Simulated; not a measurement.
Species: the mercury ion Hg3+. Configuration: [Kr] 4d10 4f14 5s1.75 5p6 5d9 5f0.25 (fractional occupations, a model configuration). All-electron calculation, Dirac Kohn-Sham, AM05, spin-unpolarised, spherical densities, finite nucleus; open shells fill j = l - 1/2 first; Fermi nuclear charge, rms radius 5.4648 fm. Program: a radial shooting solver on a logarithmic mesh with Libxc functionals.

Spin-orbit splittings of the eigenvalues, e(l+1/2) - e(l-1/2), with zeta = 2 splitting/(2l+1) and mean radii in bohr:

shell	occ.	splitting (eV)	zeta (eV)	<r> j=l-1/2	<r> j=l+1/2
2p	6	1945	1297	0.05695	0.06561
3p	6	430.8	287.2	0.1705	0.1864
3d	10	92.39	36.96	0.1622	0.1670
4p	6	104.2	69.50	0.4012	0.4356
4d	10	19.45	7.779	0.4425	0.4537
4f	14	4.203	1.201	0.4787	0.4853
5p	6	18.71	12.47	0.9651	1.058
5d	9	2.143	0.8572	1.344	1.387
5f	0.25	0.02114	0.006041	4.113	4.132

The calculation behind this took 0.25 s on one thread (processor not recorded).
